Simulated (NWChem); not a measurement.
```
               SMILES   formula       geometry optimised at
-  ------------------  --------  --------------------------
A  [OH][In]([OH])[Br]  InH2O2Br         PBE-D3(BJ)/def2-SVP
B          [InH2][Cl]    InH2Cl               PBE0/def2-SVP
C              CB(O)S    CH5BOS  B3LYP/6-31G* (spherical d)
D          [SH][SnH3]     SnH4S         PBE-D3(BJ)/def2-SVP
```

Q: Rank by dipole moment, lowest first, as NWChem gives it at Hartree-Fock/def2-TZVP; def2 core potentials past Kr. Flexible species stand in one conformer each, which need not be the lowest.

A: A (1.49 D), D (1.77 D), C (2.34 D), B (3.19 D)
